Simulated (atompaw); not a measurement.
## Scattering properties, PAW (atompaw) potential for cobalt (Co)

```
Element                 : Co (Z = 27)
Generator               : atompaw 4.2.0.5
Type                    : PAW
Functional              : PBEsol
Relativity              : scalar-relativistic
Frozen core             : [Ar]
Valence charge          : 9
Reference configuration : 3d8 4s1 4p0
Partial waves           : 4s (bound): rc 3.00 bohr; 4s channel at 2.15 Ry: rc 2.25 bohr; 4p (bound, empty): rc 3.00 bohr; 4p channel at 3.55 Ry: rc 3.00 bohr; 3d (bound): rc 1.50 bohr; 3d channel at 0.75 Ry: rc 1.50 bohr
Local potential         : troulliermartins scheme with l = 3 at 0.5 Ry, radius 2.55 bohr
Core correction         : smooth core density matched at 1.55 bohr
Augmentation charge     : besselshape compensation charge, radius 2.95 bohr; PAW radius 3.00 bohr; waves and projectors: modrrkj vanderbiltortho
```

The phase is arctan(r·u′/u) with u = r·R(r), unwrapped; energies in Ry, scanned from -2 to 5 Ry. A pole is an energy at which the radial function vanishes at the test radius. The pseudo phase is shifted by a multiple of π to meet the all-electron one at the reference energy, and phase errors are pseudo minus all-electron; the curves can meet again beyond the range given. Levels narrower than the energy grid can be missing from the lists of poles.

```
channel  radius (bohr)  reference energy (Ry)  poles, all-electron  poles, pseudo  unbroken range about the reference energy with phases within 0.05 rad  phase error 1 Ry above the reference energy (rad)
      s           3.02                  -0.32                 0.68           0.66                                                              below 1.8                                             -0.004
      p           3.02                  -0.06                 1.49           1.45                                                              below 3.0                                             -0.007
      d           3.02                  -0.31          -0.24, 3.02    -0.20, 4.13                                                           -0.3 to -0.3                                             +0.201
```

Phases in the s channel:

```csv
E (Ry),all-electron,pseudo
-2.00,1.287,1.282
-1.76,1.257,1.252
-1.52,1.216,1.210
-1.28,1.155,1.147
-1.04,1.055,1.044
-0.80,0.858,0.842
-0.56,0.374,0.354
-0.32,-0.569,-0.569
-0.08,-1.142,-1.135
0.16,-1.372,-1.368
0.40,-1.488,-1.488
0.64,-1.562,-1.565
0.88,-1.616,-1.623
1.12,-1.662,-1.674
1.36,-1.704,-1.723
1.60,-1.749,-1.779
1.84,-1.801,-1.849
2.08,-1.867,-1.948
2.32,-1.962,-2.114
2.56,-2.118,-2.442
2.80,-2.417,-3.103
3.04,-3.016,-3.808
3.28,-3.727,-4.170
3.52,-4.127,-4.347
3.76,-4.324,-4.447
4.00,-4.434,-4.511
4.24,-4.504,-4.556
4.48,-4.553,-4.590
4.72,-4.589,-4.616
4.96,-4.618,-4.638
```

The atompaw run behind this took 6.8 s on one thread (processor not recorded).
